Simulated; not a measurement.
Input (LC-wPBE/def2-TZVPD):

Input:
```yaml
crystal:
  periodic: [false, false, false]
  atoms:
    - {symbol: O, position_ang: [-1.26833340, -0.54710562, 0.00824721]}
    - {symbol: S, position_ang: [-0.14922914, 0.49793037, 0.02004487]}
    - {symbol: F, position_ang: [1.39270370, -0.39889344, -0.04296616]}
basis:
  gaussian:
    orbitals: def2-TZVPD
hamiltonian:
  xc: {name: LC-wPBE}
total_charge: -1
output: {forces: true}
```

End of the output:

```
integrals: 0.05 GiB planned
674 factors; their error is unknown
integrals: 0.08 GiB planned
205 factors; integrals over basis functions are off by at most 5.3e-5 eV
mean field: 0.37 GiB planned
mean field evaluation 1: about -15593.3459 eV, gradient 3.9e1 eV
mean field evaluation 2: about -15591.9030 eV, gradient 5.4e1 eV
mean field evaluation 4: about -15596.2229 eV, gradient 1.7e0 eV
mean field evaluation 8: about -15596.2308 eV, gradient 6.7e-2 eV
mean field evaluation 16: about -15596.2258 eV, gradient 1.0e-4 eV
mean field -15596.22579890 eV, -573.1507266081 hartree, gradient 3.4e-5 eV, S^2 0.000000; 0 other end points of the search recorded, 0 dependent functions left out
the calculation of the forces begins
reference -15596.22579891 eV, -573.1507266084 hartree; 17, 17 occupied and 109, 109 virtual orbitals, 674 factors
Total energy: -15596.22579891 eV, -573.1507266084 hartree
Atom 0 at    -1.268333    -0.547106     0.008247 Å, force     0.787143     0.642451     0.005157 eV/Å
Atom 1 at    -0.149229     0.497930     0.020045 Å, force    -0.065334    -0.995069    -0.032374 eV/Å
Atom 2 at     1.392704    -0.398893    -0.042966 Å, force    -0.721809     0.352618     0.027217 eV/Å
Dipole moment:     0.163686     0.244782     0.004844 e Å
```
